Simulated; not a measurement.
Numerical settings for neutral neptunium, [Rn] 5f4 6d1 7s2. Method: scalar-relativistic Kohn-Sham, LDA (Slater exchange, Perdew-Wang correlation), spin-polarised, spherical densities, finite nucleus; open shells are filled with parallel spins first (spin-orbit coupling, left out, can overturn this in heavy ions); Fermi nuclear charge, rms radius 5.7436 fm; computed with a radial shooting solver on a logarithmic mesh with Libxc functionals. The defaults (mesh step 0.008 in ln r, mesh end at 40 bohr or more with all orbitals vanishing there, Anderson mixing 0.5 over 9 steps, residual threshold near 1e-9 with the energy settled to 1e-9 hartree or 1e-11 of itself, here a cap of 84 iterations) give E = -28734.191 hartree and 6d at -2.776 eV in 15 iterations. Run on one thread of a shared host, so times are rough (Arm Neoverse V2): 0.33 s of CPU time, 0.33 s wall, 15 iterations on 2440 mesh points. Changes against that run (0 stands for a change within the tolerance of the run):

setting,iterations,converged,E (mhartree),e(6d) (meV),CPU (s)
mesh step in ln r 0.08,2,no,diverged,-,0.03
mesh step in ln r 0.03,15,yes,+0.0268,0,0.1
mesh step in ln r 0.05,15,yes,+0.575,-0.0114,0.07
residual threshold 1e-05,10,yes,0,-0.156,0.26
residual threshold 1e-16,84,no,0,0,0.72
mixing 1,14,yes,0,0,0.31
"linear mixing, mixing 1",84,no,+1.59e+06,+2.79e+03,6.1
"linear mixing, mixing 0.5",30,yes,0,0,0.54
mixing history 20,19,yes,0,0,0.38
iteration cap 2,2,no,-1.02e+03,-2.02e+03,0.08

No run marked as converged misses the energy by more than 1 mhartree. A mesh that ends early acts as a hard wall.
